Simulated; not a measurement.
Born–Oppenheimer molecular dynamics of CH4BFO2SSi (11 atoms, charge 0, multiplicity 1). It starts at the highest image of a converged band. Of that band: The profile has 2 maxima (images 1, 4) with wells between them (image 2): this band takes more than one step, which may be the mechanism or a detour left from its start path. A structure lower than the first end lies on the path between it and the top, so the climb from that side starts below the end, which may itself be a saddle point or a shallow side well. Neighbouring images differ by up to 2.7 eV, so the band resolves the path poorly. A vibrational analysis at the climbing image gives one clearly imaginary mode, 1522i cm⁻¹: a first-order saddle point.

Computed with RKS B3LYP/cc-pVDZ.

```
ensemble                      : NVE (velocity Verlet)
time step                     : 0.5 fs
steps asked                   : 105
starting velocities drawn for : 100 K
seed                          : 9095
```

Frames 2.5 fs apart, positions in Å, forces in eV/Å.

Velocities at 5.0 fs (Å/ps):

```
O 0.35 -2.75 -0.78
Si -0.41 1.62 1.08
B 1.42 0.33 1.19
C -2.09 -0.45 -2.91
F 1.91 0.42 1.46
S -0.49 -0.08 0.54
O 0.46 -0.62 -3.33
H 2.83 -14.24 5.69
H -12.38 4.40 -8.08
H 4.53 8.88 13.71
H -7.29 5.66 1.08
```

```xyz
11
Properties=species:S:1:pos:R:3:forces:R:3 time_fs=5.0 energy_less_start_eV=0.033 T=72
O -0.743 -1.800 -0.553 0.09 -0.12 -0.07
Si 0.974 -1.107 -0.311 0.42 0.04 -0.12
B 0.585 0.578 0.866 -0.61 -0.05 -0.92
C 0.653 1.268 -0.608 0.50 -0.86 0.22
F 0.558 2.545 -0.882 -0.08 0.30 -0.28
S -1.249 0.486 1.484 0.04 -0.10 0.22
O 0.860 0.487 -1.580 -0.34 0.51 0.74
H -1.248 -1.684 0.302 -0.01 -0.02 -0.04
H 0.255 -2.565 -0.760 -0.33 0.17 0.20
H 1.292 0.992 1.726 0.30 0.13 0.21
H -1.939 0.719 0.344 0.02 0.01 -0.16
11
Properties=species:S:1:pos:R:3:forces:R:3 time_fs=7.5 energy_less_start_eV=0.024 T=80
O -0.742 -1.807 -0.555 0.08 -0.25 -0.08
Si 0.973 -1.103 -0.309 0.88 0.25 -0.07
B 0.587 0.579 0.867 -0.22 0.21 -0.44
C 0.649 1.264 -0.614 0.57 -0.71 0.42
F 0.562 2.547 -0.879 -0.08 0.24 -0.34
S -1.251 0.486 1.486 -0.13 -0.08 0.02
O 0.861 0.487 -1.587 -0.42 0.51 0.78
H -1.240 -1.721 0.313 0.09 -0.05 -0.17
H 0.211 -2.549 -0.773 -0.75 0.10 0.29
H 1.307 1.015 1.759 -0.20 -0.18 -0.47
H -1.956 0.733 0.344 0.18 -0.04 0.06
11
Properties=species:S:1:pos:R:3:forces:R:3 time_fs=10.0 energy_less_start_eV=-0.076 T=166
O -0.741 -1.815 -0.558 0.13 -0.41 -0.43
Si 0.975 -1.098 -0.306 1.66 0.65 0.08
B 0.588 0.581 0.865 -0.13 0.19 -0.37
C 0.648 1.258 -0.619 0.49 -0.21 0.67
F 0.567 2.549 -0.877 -0.04 0.09 -0.36
S -1.252 0.486 1.488 -0.24 -0.09 -0.03
O 0.859 0.488 -1.591 -0.44 0.34 0.62
H -1.227 -1.760 0.316 0.05 -0.09 -0.02
H 0.120 -2.528 -0.769 -1.35 -0.15 0.38
H 1.312 1.028 1.767 -0.35 -0.27 -0.68
H -1.961 0.745 0.347 0.22 -0.04 0.13
11
Properties=species:S:1:pos:R:3:forces:R:3 time_fs=12.5 energy_less_start_eV=-0.342 T=393
O -0.739 -1.824 -0.562 -0.98 0.59 -0.30
Si 0.980 -1.092 -0.304 2.48 0.93 0.22
B 0.588 0.584 0.861 -0.46 -0.14 -0.83
C 0.650 1.250 -0.620 0.31 0.39 0.88
F 0.571 2.552 -0.876 0.02 -0.07 -0.35
S -1.254 0.485 1.489 -0.22 -0.15 0.16
O 0.857 0.490 -1.593 -0.43 0.11 0.37
H -1.212 -1.806 0.317 0.00 -0.09 0.04
H -0.046 -2.521 -0.744 -0.79 -1.54 0.09
H 1.299 1.027 1.738 -0.02 -0.06 -0.24
H -1.955 0.755 0.356 0.08 0.02 -0.04
11
Properties=species:S:1:pos:R:3:forces:R:3 time_fs=15.0 energy_less_start_eV=-0.590 T=607
O -0.742 -1.831 -0.566 -1.84 1.89 0.47
Si 0.990 -1.084 -0.301 2.43 0.37 0.10
B 0.585 0.586 0.852 -0.89 -0.49 -1.23
C 0.652 1.244 -0.616 0.10 0.86 0.79
F 0.576 2.554 -0.876 0.07 -0.20 -0.29
S -1.256 0.484 1.491 -0.12 -0.16 0.34
O 0.852 0.493 -1.593 -0.40 -0.07 0.20
H -1.197 -1.854 0.319 -0.21 0.27 -0.06
H -0.250 -2.613 -0.716 0.48 -2.76 -0.47
H 1.286 1.022 1.695 0.44 0.23 0.37
H -1.944 0.766 0.363 -0.07 0.06 -0.21
11
Properties=species:S:1:pos:R:3:forces:R:3 time_fs=17.5 energy_less_start_eV=-0.729 T=725
O -0.750 -1.833 -0.570 -0.03 -3.20 0.13
Si 1.006 -1.075 -0.297 2.09 -0.37 -0.10
B 0.578 0.586 0.837 -0.73 -0.44 -0.71
C 0.656 1.243 -0.609 -0.11 1.05 0.30
F 0.580 2.556 -0.877 0.13 -0.27 -0.19
S -1.259 0.483 1.493 -0.13 -0.10 0.19
O 0.846 0.496 -1.592 -0.36 -0.09 0.23
H -1.195 -1.886 0.318 -0.35 0.78 -0.01
H -0.444 -2.826 -0.709 -0.78 2.44 -0.05
H 1.296 1.030 1.670 0.33 0.16 0.31
H -1.936 0.780 0.359 -0.06 0.03 -0.11
11
Properties=species:S:1:pos:R:3:forces:R:3 time_fs=20.0 energy_less_start_eV=-0.656 T=664
O -0.759 -1.846 -0.573 -0.73 -4.28 0.39
Si 1.026 -1.067 -0.294 1.84 -0.79 -0.30
B 0.567 0.583 0.818 -0.17 -0.11 0.38
C 0.659 1.246 -0.601 -0.30 0.97 -0.38
F 0.585 2.557 -0.879 0.18 -0.22 -0.09
S -1.262 0.482 1.496 -0.23 0.00 -0.10
O 0.839 0.499 -1.591 -0.30 0.00 0.39
H -1.212 -1.872 0.317 -0.23 1.04 -0.11
H -0.672 -2.917 -0.709 0.10 3.60 -0.10
H 1.324 1.045 1.662 -0.21 -0.18 -0.22
H -1.931 0.796 0.349 0.02 -0.04 0.14
11
Properties=species:S:1:pos:R:3:forces:R:3 time_fs=22.5 energy_less_start_eV=-0.902 T=872
O -0.771 -1.873 -0.574 -1.12 0.20 1.33
Si 1.049 -1.061 -0.292 1.55 -1.03 -0.51
B 0.554 0.580 0.801 0.12 0.05 1.08
C 0.660 1.255 -0.594 -0.46 0.64 -0.95
F 0.591 2.557 -0.880 0.21 -0.05 -0.02
S -1.265 0.480 1.499 -0.24 0.04 -0.23
O 0.831 0.501 -1.588 -0.20 0.11 0.50
H -1.243 -1.797 0.308 -0.02 1.04 -0.28
H -0.896 -2.817 -0.718 0.59 -0.60 -0.74
H 1.341 1.051 1.643 -0.46 -0.34 -0.39
H -1.925 0.809 0.347 0.02 -0.06 0.23
11
Properties=species:S:1:pos:R:3:forces:R:3 time_fs=25.0 energy_less_start_eV=-0.914 T=884
O -0.786 -1.899 -0.570 -0.17 2.77 1.87
Si 1.077 -1.057 -0.291 1.20 -1.14 -0.67
B 0.542 0.576 0.790 0.01 -0.03 1.02
C 0.659 1.266 -0.592 -0.60 0.10 -1.12
F 0.597 2.557 -0.883 0.22 0.28 -0.04
S -1.268 0.479 1.501 -0.15 -0.06 -0.14
O 0.822 0.504 -1.583 -0.08 0.19 0.43
H -1.274 -1.663 0.281 0.15 0.46 -0.53
H -1.097 -2.751 -0.771 -0.24 -2.42 -0.89
H 1.332 1.038 1.603 -0.23 -0.18 -0.01
H -1.919 0.819 0.357 -0.11 0.02 0.07
11
Properties=species:S:1:pos:R:3:forces:R:3 time_fs=27.5 energy_less_start_eV=-0.838 T=820
O -0.803 -1.918 -0.560 -1.62 -1.26 0.22
Si 1.106 -1.055 -0.291 0.73 -1.13 -0.72
B 0.531 0.573 0.784 -0.28 -0.21 0.49
C 0.655 1.278 -0.596 -0.69 -0.46 -0.78
F 0.604 2.558 -0.885 0.21 0.68 -0.12
S -1.272 0.477 1.503 -0.09 -0.17 -0.04
O 0.812 0.508 -1.577 0.07 0.16 0.10
H -1.298 -1.502 0.225 0.01 -0.33 -0.58
H -1.292 -2.792 -0.864 1.64 2.46 0.94
H 1.311 1.016 1.563 0.26 0.13 0.61
H -1.919 0.831 0.371 -0.23 0.12 -0.11
11
Properties=species:S:1:pos:R:3:forces:R:3 time_fs=30.0 energy_less_start_eV=-0.836 T=818
O -0.826 -1.939 -0.548 -1.18 -0.29 0.18
Si 1.138 -1.056 -0.292 0.30 -1.00 -0.68
B 0.517 0.568 0.781 -0.14 -0.15 0.29
C 0.648 1.288 -0.603 -0.71 -0.77 -0.09
F 0.611 2.561 -0.887 0.18 0.96 -0.22
S -1.276 0.476 1.505 -0.20 -0.15 -0.16
O 0.803 0.512 -1.570 0.20 -0.05 -0.44
H -1.321 -1.360 0.133 -0.03 -0.85 -0.54
H -1.400 -2.714 -0.910 1.47 1.97 1.00
H 1.303 0.999 1.557 0.29 0.19 0.69
H -1.931 0.849 0.380 -0.18 0.15 -0.03
11
Properties=species:S:1:pos:R:3:forces:R:3 time_fs=32.5 energy_less_start_eV=-0.786 T=777
O -0.852 -1.961 -0.535 2.53 3.88 2.43
Si 1.170 -1.059 -0.295 0.00 -0.74 -0.57
B 0.504 0.563 0.780 0.46 0.13 0.62
C 0.637 1.294 -0.611 -0.63 -0.71 0.64
F 0.619 2.567 -0.891 0.13 0.97 -0.26
S -1.281 0.474 1.506 -0.40 -0.02 -0.36
O 0.795 0.516 -1.565 0.29 -0.33 -0.97
H -1.345 -1.266 0.011 0.09 -0.85 -0.18
H -1.441 -2.540 -0.912 -2.25 -2.39 -1.67
H 1.310 0.993 1.589 -0.21 -0.04 0.12
H -1.954 0.876 0.389 -0.02 0.09 0.20
```

Of the whole run (52 fs, mean temperature of the second half 659 K): The conserved energy stayed within 0.32 meV per atom of its start (net change -0.28 meV per atom), so the integration is sound. The system heated up, since it started high on the potential surface and ran downhill. A run of 0.052 ps of so small a system gives no equilibrium averages. The orbitals stay closed-shell, which can raise the energy where a bond breaks towards radicals; this wasn't checked here.

The run took 6.2 min on 2 threads of Intel(R) Xeon(R) Platinum 8488C (Sapphire Rapids), on a shared host, peak memory 0.35 GiB.
